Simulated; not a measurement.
Results at the PBE0-D4/def2-TZVP geometry: LUMO energy (PBE/def2-TZVPP) -1.41 eV; HOMO–LUMO gap (ωB97M-V/def2-TZVPP) 11.58 eV; HOMO energy (PBE0/def2-TZVPP) -7.47 eV.

Each molecule was computed in one conformer, which needn't be the lowest.

Question: Which molecule gave them?
A. `CC([SiH3])C=N`
B. `C[C@@H]1O[C@H]1C`
C. `C=CCN[SiH3]`
D. `C[SiH]1NB1O`

Answer: A. The others give `C[C@@H]1O[C@H]1C`: 0.78, 13.04, -7.68; `C[SiH]1NB1O`: -0.68, 10.56, -6.76; `C=CCN[SiH3]`: -0.99, 11.04, -6.84.

Wall time of a run on species here: PBE0-D4/def2-TZVP vibrational analysis, 4.2 min. It ran on 4 threads (processor not recorded). Development build of the program.
